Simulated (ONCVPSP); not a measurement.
**Building the ONCV potential for I (Wu-Cohen, scalar-relativistic).**

```
Element                 : iodine (I)
Generator               : ONCVPSP 4.0.1
Type                    : optimised norm-conserving Vanderbilt (ONCV)
Functional              : Wu-Cohen
Relativity              : scalar-relativistic
Frozen core             : [Kr]
Valence charge          : 17
Reference configuration : 4d10 5s2 5p3 (charge +2)
Partial waves           : 5s: rc 1.75 bohr, ncon 4, nbas 7, qcut 4.2 1/bohr, 1 projector; 5p: rc 1.95 bohr, ncon 4, nbas 7, qcut 3.8 1/bohr, 3 projectors, debl 1.2 Ha; 4d: rc 1.50 bohr, ncon 5, nbas 9, qcut 10.9 1/bohr, 1 projector
Local potential         : polynomial inside 1.00 bohr (lpopt 5, dvloc0 0 Ha)
Core correction         : Teter function, fcfact 5, rcfact 1.65
```

All-electron outer shells of the reference configuration (Wu-Cohen, scalar-relativistic, ld1.x):

| shell | level (eV) | outermost node (bohr) | outermost maximum (bohr) |
| --- | --- | --- | --- |
| 4s | -200.84 | 0.37 | 0.68 |
| 4p | -147.85 | 0.37 | 0.72 |
| 4d | -70.55 | 0.35 | 0.77 |
| 5s | -36.12 | 0.88 | 1.68 |
| 5p | -24.55 | 0.96 | 1.92 |

Q: Does the generator finish with these settings?

A: No. ONCVPSP 4.0.1 stopped with "ERROR pspot: first pseudo wave function has node, program will stop": the optimised pseudo-wave of the first projector has a node, so the radial equation cannot be inverted for a potential. It happened in the s channel.

The ONCVPSP run behind this lasted 0.24 s of wall time on one thread (processor not recorded).
